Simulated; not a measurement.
PBE against PBE0 for Cl3Ge, multiplicity 2. Each level is taken at its own relaxed geometries (where no basis is named, def2-TZVP; DFT functionals carry a dispersion term only where D3 is named).

The structure compared is the lowest at PBE0 among those that both levels reach and that pass the checks made (modes over 15 cm⁻¹, clear bonding, no singlet with degenerate open orbitals and, where defined, T1 under 0.022 for singlets or 0.03 for open shells and <S²> within 0.1 of the pure value). Its geometry at PBE0:

```xyz
4

Cl    -1.4620    -1.3910    -0.1718
Ge    -0.0024     0.0082     0.5574
Cl    -0.4701     1.9580    -0.2167
Cl     1.9345    -0.5752    -0.1690
```
Charge 0, spin multiplicity 2.

| quantity | PBE | PBE0 | PBE − PBE0 |
|---|---|---|---|
| mean Cl–Ge bond (Å) | 2.180 | 2.149 | +0.030 |
| highest mode (cm⁻¹) | 398 | 427 | -29 |
| harmonic zero-point energy (kcal/mol) | 2.21 | 2.38 | -0.17 |

The ab initio and DFT runs are unrestricted. Only some starts were tried; other isomers or loose complexes may lie lower. Modes are matched by rank, not by symmetry. 

PBE0 is itself an approximate functional, so these are differences between two approximations. Differences are taken before rounding.
Like structures have the same bonds, angles within 12° and torsions within 30°; open shells and d-metal species must also agree within 0.045 Å and 12 % in the top mode, and such a diatomic may not be both longer by over 0.015 Å and stiffer by over 3 % at one level, to screen out the grossest mismatches of electronic state.
Bonds are judged by distance (1.2 times the sum of covalent radii, 1.32 for bridging hydrogen, 1.5 where pieces are held stiffly; atoms across a flat four-ring of two O, N, S or halogen bridges, and doubly bridged s-block atoms, are not joined).
